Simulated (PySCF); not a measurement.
# A small calculation by hand: entropy of an ideal gas

Al(H)2(Cl)(SH2) (AlClH₄S), SMILES S.[Cl][AlH2] (of its parts, which are bonded in the computed structure), neutral, multiplicity 1.

The structure is a stationary point at B3LYP-D3(BJ)/def2-TZVP.

B3LYP-D3(BJ)/def2-TZVP (PySCF 2.14.0) gives the harmonic wavenumbers 110, 116, 220, 297, 433, 486, 518, 584, 668, 770, 1204, 1936, 1941, 2671, 2681 cm⁻¹ and the rotational temperatures 0.4053, 0.1076, 0.0886 K. The molar mass is 98.52 g/mol, the symmetry number 1, the spin multiplicity 1.

Q: Work out the entropy at 298.15 K and 1 atm in the rigid-rotor, harmonic-oscillator model.

A: 
Translation (Sackur–Tetrode at 1 atm): S = R[1.5 ln M + 2.5 ln T − 1.16487] = 166.0 J/(mol K).
Rotation: q = (√π/σ) T^1.5/√(θA θB θC) = 147000, S = R[ln q + 3/2] = 111.4 J/(mol K).
Vibration: with u = 1.4388 ν/T, each mode gives R[u/(e^u − 1) − ln(1 − e^−u)]:
```
ν (cm⁻¹)  modes     u  S (J/(mol K))
--------  -----  ----  -------------
110           1  0.53          13.68
116           1  0.56          13.25
220           1  1.06           8.20
297           1  1.43           6.00
433           1  2.09           3.55
486           1  2.35           2.90
518           1  2.50           2.57
584           1  2.82           2.00
668           1  3.22           1.45
770           1  3.72           0.98
1204          1  5.81           0.17
1936          1  9.34           0.01
1941          1  9.37           0.01
```
The stiffer modes add less than 0.005 each. Sum 54.8 J/(mol K).
Spin: R ln 1 = 0.0 J/(mol K).
Total 332.1 J/(mol K); the program's own thermochemistry gives 332.1. Translation makes up 50 % and vibration 16 %. Anharmonicity, hindered rotation and orbital degeneracy are left out.
